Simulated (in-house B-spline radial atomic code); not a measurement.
Ionisation energies with and without relativity, with size and susceptibility from the Dirac run. Dirac energy differences include first-order Breit, QED and recoil terms. NIST's values go from ground level to ground level; the uncertainty of those that are theory runs from under 0.1 % in few-electron ions to several per cent in heavy many-electron ones. Computed with a radial B-spline atomic code at the basis-set limit: non-relativistic Hartree-Fock and Dirac-Hartree-Fock, averages of the configuration (point nuclei without relativity, finite nuclei with it).

For ions that NIST doesn't list, the configuration is carried over from the isoelectronic series.

```tsv
ion	configuration	configuration after	ionisation non-relativistic (eV)	ionisation Dirac Breit and QED (eV)	tabulated value (eV)	tabulated kind	radius at density 0.001 (bohr)	diamagnetic susceptibility (10⁻⁶ cm³/mol)
Ne5+	[He] 2s2 2p1	[He] 2s2	157.82	157.84	157.934	measured	1.86	-1.4843
Hg5+	[Xe] 4f14 5d7	[Xe] 4f14 5d6	81.44	79.61	76.6	measured	2.913	-24.27
Mt5+	[Rn] 5f14 6d4	[Rn] 5f14 6d3	66.81	64.04	-	-	3.236	-34.956
```

Timing: 12 timed runs behind this needed 0.03 to 1.9 s of wall time each (median 0.22 s), on one thread (processor not recorded).
